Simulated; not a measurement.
Results of a calculation; reference values are marked as such.
Question: Fm46+, 54 electrons, occupied as [Kr] 4d10 4f8. Level of theory: Dirac Kohn-Sham, PBE, spin-unpolarised, spherical densities, finite nucleus; open shells fill j = l - 1/2 first; Fermi nuclear charge, rms radius 5.89 fm (estimated from 0.836 A^(1/3) + 0.57 fm) (a radial shooting solver on a logarithmic mesh with Libxc functionals).

Spin-orbit splittings of the eigenvalues, e(l+1/2) - e(l-1/2), with zeta = 2 splitting/(2l+1) and mean radii in bohr:

shell  occ.  splitting (eV)  zeta (eV)  <r> j=l-1/2  <r> j=l+1/2
2p        6            5851       3900      0.03949      0.05087
3p        6            1389      926.2       0.1204       0.1404
3d       10           267.8      107.1       0.1204       0.1261
4p        6           411.2      274.1       0.2666       0.3002
4d       10               ?          ?       0.2900       0.2991
4f        8           23.06      6.588       0.2739       0.2780

Estimate the 4d splitting.

Answer: 76.74 eV (zeta = 30.70 eV).

Timing: the calculation behind this took 0.12 s on one thread (processor not recorded).
